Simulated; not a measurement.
Reactions of `BC1BOCO1`.

Isolated molecules relaxed with PBE0-D4/def2-TZVP; ΔE leaves out vibrations. CBS: MP2 limit from def2 TZ/QZ plus the TZ coupled-cluster correction, frozen cores. This one scheme is used for every species, atoms too. Double bonds are as drawn, so ΔE can hold a change between cis and trans. DFT in def2-TZVPP. No spin–orbit coupling; open shells (•) take unrestricted orbitals. Spin–orbit coupling would lower the free atoms: a little for B, C, O. One conformer a species, not always the lowest.

```csv
reaction,MP2/CBS(def2) (kJ/mol),B2PLYP (kJ/mol),ωB97M-V (kJ/mol)
`BC1BOCO1` → 2 B• + 2 C• + 6 H• + 2 O•,4973,4829,4897
`BC1BOCO1` + NH₃ → `BN` + `B1COCO1`,-125,-132,-128
`BC1BOCO1` + `N=C(O)[SiH3]` → `B/N=C(/O)[SiH3]` + `B1COCO1`,-91,-98,-90
`BC1BOCO1` + `BCCO` → `BCC(B)O` + `B1COCO1`,24,26,24
`BC1BOCO1` + `N=CCl` → `B/N=C\Cl` + `B1COCO1`,-101,-109,-100
`BC1BOCO1` + `OCCO` → `BOCCO` + `B1COCO1`,-122,-127,-120
`BC1BOCO1` + H₂ → `B1COCO1` + BH₃,10,1,7
`BC1BOCO1` + `CNC` → `BN(C)C` + `B1COCO1`,-147,-146,-143
```

Question: Give the CCSD(T)/CBS values in the same order. (Best estimate.)

Answer: The calculation gave: 4849, -125, -89, 24, -98, -122, 5, -145 kJ/mol.

Largest T1 diagnostic: 0.015, for `B/N=C(/O)[SiH3]`.

Wall-clock times of runs on species here (2 to 13 atoms): PBE0-D4/def2-TZVPP single point (16 runs), 0.05 to 6 s each; PBE0-D4/def2-TZVP vibrational analysis (12 runs), 0.15 s to 5 min each. They ran on 2 to 4 threads of various AMD EPYC, Arm Neoverse and Intel Xeon processors (where recorded). Some hosts were shared with other jobs. The program was a development build.
